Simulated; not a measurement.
Values are calculated unless marked as measured or tabulated.
All-electron atom: Ds2+ in [Rn] 5f14 6d(3/2: 3, 5/2: 3) 7s2 (not the ground configuration). Level of theory: Dirac Kohn-Sham, BLYP, spin-unpolarised, spherical densities, finite nucleus; Fermi nuclear charge, rms radius 6.05 fm (estimated from 0.836 A^(1/3) + 0.57 fm) (a radial shooting solver on a logarithmic mesh with Libxc functionals).

Radial electron density D(r) = 4 pi r^2 rho(r):

| r (bohr) | D(r) (e/bohr) |
|---|---|
| 0.0009821 | 64.61 |
| 0.001143 | 75.21 |
| 0.001342 | 87.60 |
| 0.001562 | 100.5 |
| 0.001818 | 114.2 |
| 0.002117 | 128.6 |
| 0.002484 | 144.0 |
| 0.002892 | 158.2 |
| 0.003367 | 171.2 |
| 0.00392 | 182.4 |
| 0.0046 | 191.1 |
| 0.005355 | 195.6 |
| 0.006234 | 196.1 |
| 0.007257 | 192.5 |
| 0.008516 | 185.2 |
| 0.009914 | 176.6 |
| 0.01154 | 168.8 |
| 0.01344 | 164.8 |
| 0.01564 | 166.9 |
| 0.01836 | 177.0 |
| 0.02137 | 192.3 |
| 0.02488 | 208.7 |
| 0.02896 | 220.0 |
| 0.03399 | 220.9 |
| 0.03957 | 210.2 |
| 0.04606 | 194.5 |
| 0.05362 | 184.1 |
| 0.06293 | 188.6 |
| 0.07326 | 206.1 |
| 0.08528 | 222.7 |
| 0.09928 | 221.6 |
| 0.1165 | 196.8 |
| 0.1356 | 167.1 |
| 0.1579 | 154.4 |
| 0.1838 | 163.7 |
| 0.2157 | 174.9 |
| 0.2511 | 161.9 |
| 0.2924 | 125.5 |
| 0.3403 | 88.92 |
| 0.3962 | 71.43 |
| 0.465 | 70.42 |
| 0.5413 | 69.91 |
| 0.6302 | 61.38 |
| 0.7336 | 48.04 |
| 0.8609 | 35.02 |
| 1.002 | 25.74 |
| 1.167 | 18.82 |
| 1.358 | 13.48 |
| 1.594 | 9.257 |
| 1.856 | 6.322 |
| 2.16 | 4.125 |
| 2.515 | 2.464 |
| 2.951 | 1.236 |
| 3.436 | 0.5332 |
| 4 | 0.1845 |
| 4.656 | 0.04881 |
| 5.464 | 0.008498 |
| 6.361 | 0.001110 |

D(r) has 5 maxima, at r = 0.00589, 0.0316, 0.0916, 0.217, 0.500 bohr, and minima at 0.0139, 0.0558, 0.158, 0.429 bohr, inside which lie 2.23, 10.59, 30.29, 63.58 electrons.

Timing: the run behind this took 0.47 s of wall time on one thread (processor not recorded).
